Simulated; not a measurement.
Species: C8H7N, SMILES `c1ccc2[nH]ccc2c1` with one electron removed (charge 1, multiplicity 2).

Q: Give a relaxed geometry from PBE0-D3(BJ)/def2-SVP run with an electronic-structure code.

A: the end point of this relaxation (outside a Z-matrix the atoms follow the SMILES, hydrogens last).
Cartesian coordinates (Å) in one orientation:
```xyz
16

C     -2.108     0.698    -0.022
C     -2.075    -0.695    -0.115
C     -0.855    -1.420    -0.124
C      0.303    -0.687    -0.037
N      1.640    -1.098    -0.020
C      2.438    -0.040     0.078
C      1.647     1.143     0.132
C      0.305     0.734     0.060
C     -0.927     1.433     0.067
H     -3.070     1.214    -0.019
H     -3.013    -1.251    -0.184
H     -0.857    -2.510    -0.198
H      1.956    -2.062    -0.075
H      3.523    -0.137     0.107
H      2.039     2.156     0.213
H     -0.946     2.522     0.140
```
